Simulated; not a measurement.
Ideal-gas functions of `[NH][GeH2][NH2]` radical at 800 K and 1 bar, from a frequency run at PBE0-D4/def2-TZVP.

Molar mass 105.66 g/mol, point group C1 (symmetry number 1), electronic degeneracy 2, moments of inertia 35.052, 76.276, 103.833 u Å². Harmonic wavenumbers (cm⁻¹, unscaled): 112, 210, 255, 462, 524, 641, 657, 713, 735, 862, 900, 929, 1576, 2074, 2135, 3449, 3563, 3660.

Use S(trans) = R[1.5 ln M + 2.5 ln T − 1.1517]; rotational temperatures θ = 24.2544 K / I; S(rot) = R[ln(√π/σ · √(T³/θAθBθC)) + 1.5]; for each mode x = 1.438777 ν̃/T, S = R[x/(eˣ − 1) − ln(1 − e⁻ˣ)] and H = RT x/(eˣ − 1); 1 cm⁻¹ = 0.0119627 kJ/mol; R = 8.31446 J/(mol·K).

Task: By hand: the entropy, in J/(mol·K).

Result: Translation 187.5. Rotation: θ = 0.692, 0.318, 0.2336 K, giving 112.9. Vibration, mode by mode: 21.65, 16.46, 14.87, 10.09, 9.11, 7.58, 7.39, 6.79, 6.57, 5.45, 5.16, 4.95, 1.97, 0.96, 0.88, 0.12, 0.10, 0.09, in all 120.2. Electronic 5.8. Sum 426.4 J/(mol·K).

Task: By hand: H − E and G − E in kJ/mol, counted from the electronic energy.

Result: Zero-point energy ½ × 23457 × 0.0119627 = 140.3; thermal vibration 49.1; translation, rotation and pV give 4 RT = 26.6. H − E = 216.0 kJ/mol, and G − E = 216.0 − 800 × 426.4/1000 = -125.1 kJ/mol.

Vibration gives 28 % of the entropy, 21.7 J/(mol·K) of it from the mode under 150 cm⁻¹: soft modes count most, and the harmonic formula is weakest for them. The sum counts one conformer and one mirror image; others add a mixing term.

Wall times of runs on this molecule (8 atoms): PBE0-D4/def2-TZVP relaxation, 19 s; PBE0-D4/def2-TZVP vibrational analysis, 55 s. They ran on 4 threads (processor not recorded). The program was a development build.
